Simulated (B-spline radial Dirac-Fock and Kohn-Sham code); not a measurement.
The computed values come from an atomic code on a B-spline grid: Dirac-Fock orbitals of the configuration average with a finite nucleus.

**Question.** This computed X-ray form factor belongs to an atom or ion in its tabulated ground configuration. Which?

```
sin θ/λ (Å⁻¹)      f₀
          0.2  10.991
         0.35  10.974
         0.45  10.956
          0.7  10.895
          0.8  10.864
            1  10.789
          1.1  10.746
            4   8.467
            6   6.686
```

**Answer.** Ds⁹⁹⁺, with 11 electrons in [Ne] 3s1. f₀ tends to the number of electrons as s goes to zero, which the first rows give only roughly, and the rate of fall reflects the nuclear charge, 110.

**Question.** This computed X-ray form factor belongs to an atom or ion in its tabulated ground configuration. Which?

```csv
sin θ/λ (Å⁻¹),f₀
0.05,41.918
0.06,41.882
0.09,41.736
0.31,39.049
0.57,33.360
0.7,30.182
0.86,26.464
2.97,7.958
3.65,5.955
```

**Answer.** Yb²⁸⁺, with 42 electrons in [Kr] 4d6. f₀ tends to the number of electrons as s goes to zero, which the first rows give only roughly, and the rate of fall reflects the nuclear charge, 70.

**Question.** This computed X-ray form factor belongs to an atom or ion in its tabulated ground configuration. Which?

| sin θ/λ (Å⁻¹) | f₀ |
| --- | --- |
| 0.05 | 61.901 |
| 0.15 | 61.116 |
| 0.5 | 53.254 |
| 0.9 | 39.936 |
| 1.1 | 33.756 |
| 1.2 | 31.013 |
| 1.4 | 26.318 |
| 1.6 | 22.649 |
| 6 | 5.214 |

**Answer.** Np³¹⁺, with 62 electrons in [Kr] 4d10 4f14 5s2. f₀ tends to the number of electrons as s goes to zero, which the first rows give only roughly, and the rate of fall reflects the nuclear charge, 93.

**Question.** This computed X-ray form factor belongs to an atom or ion in its tabulated ground configuration. Which?

| sin θ/λ (Å⁻¹) | f₀ |
| --- | --- |
| 0.04 | 19.998 |
| 0.06 | 19.996 |
| 0.28 | 19.904 |
| 0.35 | 19.850 |
| 0.43 | 19.775 |
| 0.66 | 19.475 |
| 1 | 18.827 |
| 1.89 | 16.267 |
| 3.57 | 10.754 |

**Answer.** Bh⁸⁷⁺, with 20 electrons in [Ar] 3d2. f₀ tends to the number of electrons as s goes to zero, which the first rows give only roughly, and the rate of fall reflects the nuclear charge, 107.

**Question.** This computed X-ray form factor belongs to an atom or ion in its tabulated ground configuration. Which?

```
sin θ/λ (Å⁻¹)      f₀
          0.1  13.924
         0.15  13.830
          0.2  13.701
          0.4  12.878
         0.45  12.610
          0.9   9.814
            1   9.224
          2.5   4.368
          3.5   2.622
```

**Answer.** Sr²⁴⁺, with 14 electrons in [Ne] 3s2 3p2. f₀ tends to the number of electrons as s goes to zero, which the first rows give only roughly, and the rate of fall reflects the nuclear charge, 38.
